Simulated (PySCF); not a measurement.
Precursor series Hf Cl-OCH3. Gas-phase values, no solvent. One relaxed conformer stands for each flexible species; it need not be the lowest.

The HOMO from two functionals at the same geometries (BP86-D3(BJ)/def2-SVP), both in PySCF: PBE-D3(BJ)/def2-TZVP and TPSSh-D3(BJ)/def2-TZVP. 

```
species                                       PBE-D3(BJ)/def2-TZVP (eV)
--------------------------------------------  -------------------------
0 of 4 Cl replaced by OCH3 ([Hf(Cl)4])                            -8.32
1 of 4 Cl replaced by OCH3 ([Hf(Cl)3(OCH3)])                      -7.65
3 of 4 Cl replaced by OCH3 ([Hf(Cl)(OCH3)3])                      -6.47
```

Q: What does TPSSh-D3(BJ)/def2-TZVP give for each?

A: 
- 0 of 4 Cl replaced by OCH3 ([Hf(Cl)4]): -8.99
- 1 of 4 Cl replaced by OCH3 ([Hf(Cl)3(OCH3)]): -8.35
- 3 of 4 Cl replaced by OCH3 ([Hf(Cl)(OCH3)3]): -7.18
Over these rows, drawn at random from the members with no instability flagged (it was tested for open shells, ions and some series alone), PBE minus TPSSh-D3(BJ): mean +0.70 eV, from +0.68 eV to +0.71 eV.
